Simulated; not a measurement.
Values are calculated unless marked as measured or tabulated.
Rn III, configuration [Hg] 6p4 (the NIST ground configuration). Level of theory: Dirac Kohn-Sham, PBE, spin-unpolarised, spherical densities, finite nucleus; open shells are shared between the two j in proportion to 2j + 1; Fermi nuclear charge, rms radius 5.6915 fm (a radial shooting solver on a logarithmic mesh with Libxc functionals).

Spin-orbit splittings of the eigenvalues, e(l+1/2) - e(l-1/2), with zeta = 2 splitting/(2l+1) and mean radii in bohr:

shell  occ.  splitting (eV)  zeta (eV)  <r> j=l-1/2  <r> j=l+1/2
2p        6            2750       1834      0.05103      0.06045
3p        6           622.1      414.7       0.1532       0.1703
3d       10           130.3      52.10       0.1475       0.1526
4p        6           156.4      104.2       0.3563       0.3915
4d       10           29.14      11.65       0.3924       0.4033
4f       14           7.042      2.012       0.4043       0.4101
5p        6           32.69      21.79       0.8113       0.8951
5d       10           4.443      1.777        1.054        1.088
6p        4           4.385      2.924        2.076        2.318

Cost: the run behind this took 0.23 s of wall time on one thread (processor not recorded).
